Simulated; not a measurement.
Two isomers of CH8GeO2Si: A = `C[SiH](O)[GeH2][OH]`, B = `[CH3][Ge]([OH])([OH])[SiH3]`.

Program: an electronic-structure code. Geometries: PBE0-D4/def2-TZVP. ΔE: electronic, gas phase. CBS: MP2 limit from def2 TZ/QZ plus the TZ coupled-cluster correction, frozen cores. DFT in def2-TZVPP. B3LYP here is the variant with VWN-RPA as its local correlation; programs differ in this. For Ge outer-core shells are correlated without core-valence functions, which leaves a few kJ/mol of doubt a bond. Scalar relativity is left out up to krypton. One conformer a species, not always the lowest.

(1) Which is lower in electronic energy at CCSD(T)/CBS, and by how much? (Best estimate.)

(2) Give E(B) − E(A) in kcal/mol with CCSD/def2-TZVPP, r2SCAN-D4, B3LYP, B3LYP-D4, CCSD(T)/def2-TZVPP, PBE0-D4, HF/def2-TZVPP. (Best estimate.)

Largest T1 diagnostic: 0.012.

Results:

(1) Computed: A, by 8.3 kcal/mol.

(2) Computed: CCSD/def2-TZVPP 7.7, r2SCAN-D4 9.0, B3LYP 9.3, B3LYP-D4 9.1, CCSD(T)/def2-TZVPP 7.2, PBE0-D4 9.0, HF/def2-TZVPP 9.6. None reverses the order clearly.

From PBE to PBE0 (25 % exact exchange), in def2-TZVPP and without D4, E(B) − E(A) moves by +0.8 kcal/mol. In def2-TZVPP, CCSD(T) changes the Hartree–Fock value by −2.4 kcal/mol (the triples alone add −0.5 kcal/mol) and MP2 changes it by −2.3 kcal/mol.

Wall-clock times of runs on species here (13 atoms): r2SCAN-D4/def2-TZVPP single point (2 runs), 2.4 to 5.5 s each; PBE0-D4/def2-TZVP relaxation (2 runs), 39 to 54 s each. They ran on one NVIDIA H100 GPU, with 2 threads of AMD EPYC 7R13. The hosts and some GPUs were shared with other jobs. The program was a development build.
